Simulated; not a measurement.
`N#[C][GeH2][SH]` + `C/N=C/O` → `C/N=C(/O)C#N` + `[SH][GeH3]`  (formal exchange of groups at a C–Ge bond)

Isolated molecules relaxed with PBE0-D4/def2-TZVP; ΔE leaves out vibrations. CBS: MP2 limit from def2 TZ/QZ plus the TZ coupled-cluster correction, frozen cores. Double bonds are as drawn, so ΔE can hold a change between cis and trans. For Ge outer-core shells are correlated without core-valence functions, which leaves a few kJ/mol of doubt a bond. Scalar relativity is left out up to krypton. One conformer a species, not always the lowest.

```csv
species,CCSD(T)/CBS(def2) energy (Eh)
`N#[C][GeH2][SH]`,-2568.44773
`C/N=C/O`,-208.96897
`C/N=C(/O)C#N`,-301.09648
`[SH][GeH3]`,-2476.30083
```

Q: Work out ΔE.

A: ΔE = (-301.09648) + (-2476.30083) − (-2568.44773) − (-208.96897) = 0.01939 Eh = +0.53 eV.

Largest T1 diagnostic among the species: 0.014.

From PBE to PBE0 (25 % exact exchange), in def2-TZVPP and without D4, ΔE moves by +0.06 eV. In def2-TZVPP, CCSD(T) changes the Hartree–Fock value by −0.10 eV (the triples alone add −0.03 eV) and MP2 changes it by −0.12 eV.

Wall-clock times of runs on species here (6 to 10 atoms): PBE0-D4/def2-TZVPP single point (4 runs), 1.2 to 2.5 s each on 2 to 4 threads; PBE0-D4/def2-TZVP vibrational analysis (3 runs), 33 to 61 s each on 2 threads. They ran on Arm Neoverse V1 or Intel Xeon 6975P-C (where recorded). Some hosts were shared with other jobs. The program was a development build.
